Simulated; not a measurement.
An input meant for the cluster PtS₃ (charge 0, singlet; atoms displaced at random, 0.08 Å in each coordinate).

```yaml
crystal:
  periodic: [false, false, false]
  atoms:
    - {symbol: Pt, position_ang: [-0.268017, -0.427171, -0.001224]}
    - {symbol: S, position_ang: [1.630155, 0.761548, -0.608876]}
    - {symbol: S, position_ang: [0.125394, 1.866360, 0.258387]}
    - {symbol: S, position_ang: [-1.414010, -2.104203, 0.250098]}
basis:
  gaussian: {orbitals: def2-SVP, fitting: {mean_field: cc-pVTZ-jkfit}}
hamiltonian: {xc: {name: HF}}
correlation: {active_space: {window: {electrons: 40, orbitals: 30}}}
scf: {lower_state_search: light}
```

```sh
$ dft run in.yaml --threads 2 --pin off --events-out ev --progress --plain --max-ram 4352MiB
```

(1) Predict how the program answers.

Answers

(1) The program refused the input.
```
Functional definition: HF
Error: [file] the basis set cc-pVTZ-JKFIT has no functions for Pt
```

The run behind this (4 atoms in its input) lasted 0.05 s of wall time on 2 threads of Arm Neoverse V2. The host was shared with other jobs. The program was a development build.
